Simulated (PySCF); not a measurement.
Dipole response of Ra (radium, neutral)

[Rn] 6d1 7s1, high-spin 3D determinant (an excited configuration). Computed with PySCF 2.14 in aug-cc-pVTZ-X2C (10s9p7d4f, 100 functions), with the spin-free X2C one-electron Hamiltonian (Gaussian nucleus). Coupled (time-dependent) response in atomic units; α is the mean over directions.

```tsv
method	mean α (bohr³)	α xx, yy, zz	C₆ (like pair)	S(−4)
PBE0	565.5	741.6, 741.6, 213.5	7265	2580000
```

S(−4) is the Cauchy moment in α(ω) = α(0) + S(−4) ω² + …

Spin-orbit coupling is absent.

α(iu) at PBE0:

```json
{"u (hartree)": "0", "α(iu) (bohr³)": "565.5"}
{"u (hartree)": "0.0500", "α(iu) (bohr³)": "190.4"}
{"u (hartree)": "0.100", "α(iu) (bohr³)": "114.5"}
{"u (hartree)": "0.200", "α(iu) (bohr³)": "53.39"}
{"u (hartree)": "0.300", "α(iu) (bohr³)": "32.68"}
{"u (hartree)": "0.500", "α(iu) (bohr³)": "17.93"}
{"u (hartree)": "0.750", "α(iu) (bohr³)": "11.04"}
{"u (hartree)": "1.00", "α(iu) (bohr³)": "7.626"}
{"u (hartree)": "1.50", "α(iu) (bohr³)": "4.329"}
{"u (hartree)": "2.00", "α(iu) (bohr³)": "2.825"}
{"u (hartree)": "3.00", "α(iu) (bohr³)": "1.506"}
{"u (hartree)": "5.00", "α(iu) (bohr³)": "0.6437"}
```

A single London oscillator, α(iu) = α/(1 + u²/ω²), gives C₆ = (3/4) ω α². Matching the computed C₆ needs ω = 4 × 7265 / (3 × 565.5²) = 0.0303 hartree.

The components differ because the open shell of this determinant is not spherical; for a pure term their mean is the scalar polarisability.

Spin-orbit coupling, absent here, splits the open shell strongly.
